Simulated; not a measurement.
CH8BP (SMILES BC.P), singlet, at a GFN2-xTB geometry; MP2/pcseg-2.

Here is a job for the program.
Input:
```yaml
crystal:
  periodic: [false, false, false]
  atoms:
    - {symbol: B, position_ang: [0.33562163, 0.76223504, 0.62488669]}
    - {symbol: H, position_ang: [0.32024178, 0.51452914, 1.79281542]}
    - {symbol: H, position_ang: [1.34429758, 1.30172736, 0.28258106]}
    - {symbol: C, position_ang: [-1.03064035, 1.44780974, 0.05580593]}
    - {symbol: H, position_ang: [-1.16737155, 2.43983945, 0.48017956]}
    - {symbol: H, position_ang: [-1.92424460, 0.87364186, 0.30593895]}
    - {symbol: H, position_ang: [-1.01933875, 1.56924876, -1.02857808]}
    - {symbol: P, position_ang: [0.38908675, -0.96377437, -0.23852915]}
    - {symbol: H, position_ang: [0.38979479, -1.01585077, -1.62269883]}
    - {symbol: H, position_ang: [-0.67344857, -1.83317272, -0.05467231]}
    - {symbol: H, position_ang: [1.39950199, -1.89138121, -0.03689745]}
basis:
  gaussian:
    orbitals: pcseg-2
magnetization: {spin_polarized: false}
correlation: {method: mp2}
```

It wrote (shortened):

```
Functional definition: HF
1182 factors; integrals over basis functions are off by at most 1.0e-3 eV
mean field evaluation 1: about -11096.7960 eV, gradient 3.4e1 eV
mean field evaluation 2: about -11097.0235 eV, gradient 3.5e1 eV
mean field evaluation 4: about -11100.7919 eV, gradient 3.4e0 eV
mean field evaluation 8: about -11100.8485 eV, gradient 1.4e-1 eV
mean field -11100.84863235 eV, -407.9486628134 hartree, gradient 1.6e-6 eV, S^2 0.000000; 0 other end points of the search recorded, 0 dependent functions left out
7 core orbitals not correlated
reference -11100.84863235 eV, -407.9486628134 hartree; 10, 10 occupied and 189, 189 virtual orbitals, 1182 factors
second order -12.94193705 eV of doubles, -0.00000000 eV of singles
Total energy: -11113.79056940 eV, -408.4242702277 hartree
```
